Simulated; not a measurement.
Reactions of `[CH3][AlH][CH2]F`.

Isolated molecules relaxed with PBE0-D4/def2-TZVP; ΔE leaves out vibrations. CCSD(T)/CBS is the MP2 limit (def2-TZVPP, def2-QZVPP) plus CCSD(T) − MP2 in def2-TZVPP, frozen cores. This one scheme is used for every species, atoms too. Functionals use def2-TZVPP. No spin–orbit coupling; open shells (•) take unrestricted orbitals. Spin–orbit coupling would lower the free atoms: a little for Al, C, F. def2 core potentials past Kr. Bonds to Br, I, Se are less sure, by a few kJ/mol each and by 10 to 20 or more in all where they break to atoms, as the def2 sets lack core-valence functions. Scalar relativity is left out up to krypton. Each species was taken in one conformer, which may not be the lowest. Close contacts that the SMILES don't draw, and that count in the energies: S···Al 2.50 Å in `[CH3][AlH][CH2]S`; H···Al 1.94 Å in `B[Se][AlH][CH3]`.

| reaction | ωB97X-V (kJ/mol) | PBE-D4 (kJ/mol) | HF/CBS(def2) (kJ/mol) | CCSD(T)/CBS(def2) (kJ/mol) |
| --- | --- | --- | --- | --- |
| `[CH3][AlH][CH2]F` + `C[SiH2]O` → `[CH3][AlH][O][SiH2]C` + `CF` | -190 | -177 | -212 | -193 |
| `[CH3][AlH][CH2]F` → `F[CH2][AlH2]` + `[CH2]` (triplet) | 488 | 488 | 327 | 481 |
| `[CH3][AlH][CH2]F` + `O[SiH3]` → `F[CH2][AlH][O][SiH3]` + CH₄ | -172 | -161 | -188 | -173 |
| `[CH3][AlH][CH2]F` → Al• + 2 C• + F• + 6 H• | 3449 | 3483 | 2572 | 3442 |
| `[CH3][AlH][CH2]F` + `CC` → `C[CH2][AlH][CH3]` + `CF` | -6 | -5 | -6 | -8 |
| `[CH3][AlH][CH2]F` + H₂S → `[CH3][AlH][CH2]S` + H–F | -72 | -84 | -48 | -89 |
| `[CH3][AlH][CH2]F` + `C[SeH]` → `[CH3][AlH][Se]C` + `CF` | -143 | -144 | -151 | -151 |
| `[CH3][AlH][CH2]F` + `C[Si](O)(O)Br` → `CO[Si](C)(O)Br` + `F[CH2][AlH2]` | 92 | 99 | 83 | 100 |
| `[CH3][AlH][CH2]F` + `B[SeH]` → `B[Se][AlH][CH3]` + `CF` | -143 | -151 | -131 | -156 |
| `[CH3][AlH][CH2]F` + HI → `F[CH2][AlH][I]` + CH₄ | -162 | -161 | -175 | -168 |

Largest T1 diagnostic: 0.018, for Al•.

Wall-clock times of runs on species here (2 to 14 atoms): PBE-D4/def2-TZVPP single point (22 runs), 0.2 to 7.5 s each on 2 to 4 threads, plus one NVIDIA H100 GPU for one of the runs; PBE0-D4/def2-TZVP vibrational analysis (18 runs), 1.2 s to 3.6 min each on 2 to 4 threads, plus one NVIDIA H100 GPU for one of the runs. They ran on various AMD EPYC, Arm Neoverse and Intel Xeon processors (where recorded). Some hosts and some GPUs were shared, so the times are rough. The program was a development build.
